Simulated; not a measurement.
Gas-phase electronic energies from the program, PBE0-D4/def2-TZVP geometries. CCSD(T)/CBS is the MP2 limit (def2-TZVPP, def2-QZVPP) plus CCSD(T) − MP2 in def2-TZVPP, frozen cores. This one scheme is used for every species. Functionals use def2-TZVPP. HSE06 is defined as in plane-wave codes. Elements past krypton have def2 core potentials. For Sb outer-core shells are correlated without core-valence functions, which leaves a few kJ/mol of doubt a bond. Each species was taken in one conformer, which may not be the lowest.

Reaction (hydrogenolysis of a C–O bond): `[SbH2][O]C1=CC1` + H₂ → `C1=CC1` + `[OH][SbH2]`

| level | ΔE (kJ/mol) |
| --- | --- |
| r2SCAN0 | -68.1 |
| HSE06 | -69.2 |
| MP2/def2-TZVPP | -64.5 |
| HF/def2-QZVPP | -89.8 |

(1) What does CCSD(T)/CBS give? (Best estimate.)

Largest T1 diagnostic among the species: 0.014.

Results:

(1) The calculation gave: -73.5 kJ/mol. The listed levels differ from it by 5.4, 4.3, 9.0, -16.3 kJ/mol.

From BLYP to BHLYP (50 % exact exchange), in def2-TZVPP and without D4, ΔE moves by −10.5 kJ/mol. Leaving LDA and LC-ωPBE aside and taking each functional with its dispersion term where it has one, the values, not all of them listed here, spread over 21.9 kJ/mol, from B2PLYP to revPBE-D4. LDA lies +13.3 kJ/mol from PBE without D4. At CCSD(T), def2-SVP lies +19.8 kJ/mol from the extrapolated value and def2-TZVPP +5.0 kJ/mol.

CCSD(T)/CBS has its own doubt, a few kJ/mol and more with outer-core shells, so smaller differences from it don't rank the levels.

Wall-clock times of runs on species here (2 to 10 atoms): CCSD(T)/def2-QZVPP single point, 0.15 s on 2 threads; PBE0-D4/def2-TZVPP single point (4 runs), 0.05 to 2.8 s each on 2 to 4 threads; PBE0-D4/def2-TZVP relaxation (4 runs), 0.15 to 30 s each on 2 to 4 threads; PBE0-D4/def2-TZVP vibrational analysis (4 runs), 0.15 s to 2.6 min each on 2 to 4 threads. They ran on various AMD EPYC, Arm Neoverse and Intel Xeon processors (where recorded). Some hosts were shared, and the program was a development build.
